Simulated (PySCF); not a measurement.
C2H13FSi5.
Atom-mapped SMILES: `[CH3:1][CH2:2][Si@@H:3]1[SiH2:4][SiH2:5][SiH2:6][Si@H:7]1[F:8]`

Cartesian coordinates in Å at the GFN2-xTB level; atoms count from 1:
```
atom  x, y, z in Å
C1    -3.0809   -0.8238    0.3647
C2    -1.9648    0.0333    0.9426
Si3   -0.8056    0.7298   -0.4092
Si4    0.2806   -1.0469   -1.5084
Si5    2.5293   -1.0334   -0.8463
Si6    2.7873    0.6223    0.7873
Si7    0.8895    1.9700    0.6209
F8     1.2813    3.0816   -0.5102
H9    -2.6700   -1.6697   -0.1829
H10   -3.7299   -1.2097    1.1499
H11   -3.6917   -0.2423   -0.3229
H12   -1.3836   -0.5650    1.6481
H13   -2.4072    0.8458    1.5224
H14   -1.6801    1.5255   -1.2945
H15   -0.3415   -2.3432   -1.1913
H16    0.1434   -0.9636   -2.9688
H17    3.4113   -0.7867   -1.9954
H18    2.9691   -2.3490   -0.3619
H19    4.0542    1.3563    0.6930
H20    2.8334    0.0195    2.1291
H21    0.5671    2.8660    1.7332
```

Definitions: NICS(0) = −σiso at the ring centroid; NICS(1) = −σiso and NICS(1)zz = −σzz at ±1 Å along the ring normal z. Level: GIAO PBE0/pcSseg-1 (PySCF, non-relativistic, gas phase) on the GFN2-xTB geometry, one conformer.

Ring bond lengths (Å), with Mayer bond orders in brackets: Si3–Si4 2.355 (0.85), Si4–Si5 2.344 (0.85), Si5–Si6 2.340 (0.86), Si6–Si7 2.334 (0.86), Si7–Si3 2.339 (0.88).

**Question.** What do the NICS probes read (ppm)?

**Answer.** 
| ring | type | NICS(0) | NICS(1), two faces | NICS(1)zz, two faces | rms pucker (Å) | centre to ring atoms, mean (Å) |
| --- | --- | --- | --- | --- | --- | --- |
| Si3–Si4–Si5–Si6–Si7 | 5-membered ring with 5 Si; formal bonds all single | -0.9 | -1.3 / -2.3 | 2.2 / 1.7 | 0.14 | 1.98 |

**Question.** What can be read from them?

**Answer.** 
- Si3–Si4–Si5–Si6–Si7: mean NICS(1)zz 2.0 ppm, near zero. Si3, Si4, Si5, Si6, Si7 have four or more neighbours, so the value isn't read as a sign of a π ring current.

**Question.** List the ring angles and the Hirshfeld charges of the ring atoms.

**Answer.** 
- Si3–Si4–Si5–Si6–Si7: Si3 105.7° (+0.181 e), Si4 107.8° (+0.144 e), Si5 107.9° (+0.147 e), Si6 105.6° (+0.138 e), Si7 108.3° (+0.260 e); sum 535.4° against 540° for a flat convex ring.

**Question.** How shielded are the nuclei of the rings and their hydrogens (means over atoms taken as equivalent)?

**Answer.** 
| atoms | environment | σ isotropic (ppm) | principal values of the symmetric part, first atom (ppm) |
| --- | --- | --- | --- |
| Si3 | SiH silicon | 415.8 | 386.3, 401.5, 459.5 |
| Si4 | SiH2 silicon | 475.3 | 455.0, 471.6, 499.4 |
| Si5 | SiH2 silicon | 473.0 | 455.0, 465.8, 498.2 |
| Si6 | SiH2 silicon | 474.5 | 452.2, 477.1, 494.2 |
| Si7 | fluorine-bound silicon | 300.0 | 202.7, 291.9, 405.3 |
| H14 | Si–H hydrogen | 27.56 | 24.1, 25.3, 33.2 |
| H15 | Si–H hydrogen | 28.26 | 23.7, 26.9, 34.1 |
| H16 | Si–H hydrogen | 28.08 | 23.8, 25.5, 35.0 |
| H17 | Si–H hydrogen | 27.99 | 23.8, 25.3, 34.8 |
| H18 | Si–H hydrogen | 28.11 | 24.0, 25.4, 34.9 |
| H19 | Si–H hydrogen | 28.06 | 24.0, 25.0, 35.1 |
| H20 | Si–H hydrogen | 28.50 | 25.2, 25.6, 34.7 |
| H21 | Si–H hydrogen | 25.19 | 22.3, 24.2, 29.0 |

The PBE0/pcSseg-1 NMR shielding run behind this (21 atoms in its input) took 54 s on one thread of Arm Neoverse V1, with a peak memory of 1.1 GiB. The host was shared with other jobs, which can slow a run.
